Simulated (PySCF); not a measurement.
## Telling isomers of C₅H₇F₃N₂ apart by NMR

How the numbers were obtained: σ from GIAO-PBE0/pcSseg-1, structure optimised with GFN2-xTB, in PySCF 2.14 (non-relativistic, gas phase, averaged over atoms made equivalent by symmetry, fast rotation or ring inversion, a single conformation).

Shifts are taken against calculated references (same method and geometry level): TMS for 1H (σref 31.72) and 13C (σref 186.93). Splittings of carbon signals by F and P are missing where no couplings were computed. Where no couplings were computed, multiplicities follow the n + 1 count of equivalent neighbours, and m marks all less simple cases (inequivalent or close neighbours, rings, F or P nearby). Shifts are as computed. Against solution values, carbons near 30 ppm lie about +3 ppm off and those near 130 ppm about +5 ppm. Of 1211 compounds with measured shifts, 218 miss one by over three times the rms of a fit or turn the order of signals round; such compounds aren't used in these exercises. OH and NH positions are gas-phase values without hydrogen bonding to other molecules.

(1) Tabulate the signals of `C=N/N=C(\CC)C(F)(F)F`, `C[C@@H]1CNN=C1C(F)(F)F`, `C=C/C=N\NCC(F)(F)F` and their relative energies.

(2) What is the quickest way to tell C=N/N=C(\CC)C(F)(F)F from C=C/C=N\NCC(F)(F)F?

(3) What is the quickest way to tell C=N/N=C(\CC)C(F)(F)F from C[C@@H]1CNN=C1C(F)(F)F?

(4) What is the quickest way to tell C[C@@H]1CNN=C1C(F)(F)F from C=C/C=N\NCC(F)(F)F?

Results:

(1) 
```tsv
SMILES	carbon types	δC	δH	E rel. (kcal/mol)
C=N/N=C(\CC)C(F)(F)F	2×C 2×CH2 1×CH3	130.8, 125.8, 112.6, 24.7, 19.2	6.13 (m, 1H), 6.11 (m, 1H), 2.26 (q, 2H), 1.31 (t, 3H)	22.7
C[C@@H]1CNN=C1C(F)(F)F	2×C 1×CH 1×CH2 1×CH3	140.6, 132.0, 58.0, 41.8, 22.0	5.16 (br s, 1H), 4.15 (m, 1H), 3.43 (m, 1H), 3.23 (m, 1H), 1.33 (d, 3H)	0.0
C=C/C=N\NCC(F)(F)F	1×C 2×CH 2×CH2	137.8, 134.1, 128.8, 127.4, 58.3	6.74 (m, 1H), 6.69 (m, 1H), 5.87 (br s, 1H), 5.68 (m, 1H), 5.60 (m, 1H), 3.97 (m, 2H)	18.3
```

Energies are electronic energies at PBE0/pcSseg-1 on these geometries, without zero-point or thermal terms, each for the one conformer computed, which needn't be the lowest.

(2) Both give the same number of carbon signals, but DEPT or the intensities differ. The first has a methyl carbon (CH3) at 19.2 ppm, the second a C=N carbon (CH) at 137.8 ppm. Their most deshielded carbons lie at 130.8 and 137.8 ppm. In the proton spectra the most deshielded non-exchanging signals are 6.13 (m, 1H) and 6.74 (m, 1H).

(3) Both give the same number of carbon signals, but DEPT or the intensities differ. The first has a C=N carbon (CH2) at 112.6 ppm, the second an sp3 CH in a ring at 41.8 ppm. Their most deshielded carbons lie at 130.8 and 140.6 ppm. In the proton spectra the most deshielded non-exchanging signals are 6.13 (m, 1H) and 4.15 (m, 1H).

(4) Both give the same number of carbon signals, but DEPT or the intensities differ. The first has an sp3 CH in a ring at 41.8 ppm, the second a C=N carbon (CH) at 137.8 ppm. Their most deshielded carbons lie at 140.6 and 137.8 ppm. In the proton spectra the most deshielded non-exchanging signals are 4.15 (m, 1H) and 6.74 (m, 1H).

Cost: 3 timed runs behind this (PBE0/pcSseg-1 NMR shielding; inputs of 17 atoms) took 34 s to 2 min of wall time each, on one thread of Arm Neoverse V1 or Arm Neoverse V2 (where recorded). Some hosts were shared, so the times are rough.
